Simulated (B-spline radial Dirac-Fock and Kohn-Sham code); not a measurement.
# Am 4f7/2: cross section and angular parameters

System: atomic americium in the configuration [Rn] 5f7 7s2; threshold 446.0 eV (tabulated edge). Method: Dirac-Hartree-Slater photoionisation with a Latter tail; cross sections with all multipoles, angular parameters from the dipole term and its interference with E2. Computed with a radial atomic solver.

For linearly polarised light dσ/dΩ = σ/(4π) [1 + β P₂(cos θ) + (δ + γ cos²θ) sin θ cos φ], with θ from the polarisation vector and φ the angle between the beam and the projection of the electron momentum on the plane normal to the polarisation.

```tsv
hν (eV)	σ (kb)	β	γ	δ
474	88.5	0.750	0.130	-0.008
484	132	1.521	0.139	-0.005
646	2190	0.357	-0.020	-0.001
800	1720	0.441	-0.044	0.004
893	1420	0.537	-0.053	0.010
1300	620	0.827	-0.028	0.037
1620	348	0.942	0.033	0.055
1640	336	0.947	0.037	0.056
2000	191	1.013	0.128	0.074
3140	46.8	1.062	0.441	0.122
4000	?	?	?	?
5414.7	7.03	0.990	0.958	0.208
5710	5.78	0.978	1.013	0.219
6000	4.81	0.966	1.064	0.230
6820	2.97	0.933	1.196	0.260
9020	1.00	0.852	1.480	0.338
11000	0.453	0.791	1.672	0.406
12000	0.318	0.763	1.753	0.440
12600	0.260	0.748	1.797	0.460
```

Task: Give the values at 4000 eV.

Result: σ = 20.7 kb, β = 1.044, γ = 0.659, δ = 0.155.
